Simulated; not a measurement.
Charge is removed step by step from the 6d (averaged over the sub-levels emptied) level of Cn, starting from [Rn] 5f14 6d10 7s2. Calculated with a radial shooting solver on a logarithmic mesh with Libxc functionals: Dirac Kohn-Sham, PBE, spin-unpolarised, spherical densities, finite nucleus; Fermi nuclear charge, rms radius 6.07 fm (estimated from 0.836 A^(1/3) + 0.57 fm).

removed (e)  E - E(0) (eV)  eigenvalue (eV)  E minus straight line (eV)
0                    0.000           -8.250                       0.000
0.1                  0.873           -9.222                      -0.458
0.2                  1.845          -10.210                      -0.817
0.3                  2.916          -11.212                      -1.077
0.4                  4.088          -12.228                      -1.237
0.5                  5.362          -13.257                      -1.294
0.6                  6.740          -14.299                      -1.247
0.7                  8.222          -15.354                      -1.095
0.8                  9.811          -16.420                      -0.838
0.9                 11.507          -17.499                      -0.473
1                   13.311          -18.589                       0.000

Removing the whole electron costs 13.311 eV by Delta-SCF, against 8.250 eV from minus the eigenvalue at the starting occupation. Slater's transition state (half an electron removed) gives 13.257 eV. Integrating minus the eigenvalue over the occupation (Janak's theorem) gives 13.311 eV. The mean slope of the eigenvalue, de/dn, is 10.3 eV per electron.

Run times: 11 timed runs behind this needed 0.2 to 0.21 s of wall time each (median 0.21 s), on one thread (processor not recorded).
